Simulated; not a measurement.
The numbers below are computed, except where a source is named.
Ionisation of neutral curium, [Rn] 5f7 6d1 7s2, to [Rn] 5f7 7s2 as the strength of local exchange is varied. Code: a radial shooting solver on a logarithmic mesh with Libxc functionals. Model: Dirac Kohn-Sham, Slater X-alpha exchange (alpha = 2/3 is LDA exchange), no correlation, spin-unpolarised, spherical densities, finite nucleus; open shells fill j = l - 1/2 first; Fermi nuclear charge, rms radius 5.8153 fm.

alpha  E(Cm) (hartree)  exchange (hartree)  IE (eV)  -e of the level emptied (eV)  <r> of it (bohr)
0.597      -31262.4726           -440.0691    4.152                 1.071 (6d3/2)             3.340
0.64       -31294.1862           -472.2663    4.477                 1.316 (6d3/2)             3.242
0.652      -31303.0425           -481.2635    4.569                 1.387 (6d3/2)             3.217
0.667      -31314.1165           -492.5173    4.687                 1.477 (6d3/2)             3.186
0.801      -31413.2260           -593.4104    5.794                 2.362 (6d3/2)             2.958
0.978      -31544.6375           -727.6687    7.413                 3.723 (6d3/2)             2.734

NIST Atomic Spectra Database: 5.992 eV (measured). The Delta-SCF value meets it near alpha = 0.82. Spin polarisation and multiplet splitting are left out, so open shells lie too high by an amount that depends on their filling.

Beside tabulated values, note that spin-unpolarised runs miss the spin-polarisation part of the exchange energy of open shells.

Cost: 12 timed runs behind this needed 0.25 to 0.28 s of wall time each (median 0.27 s), on one thread (processor not recorded).
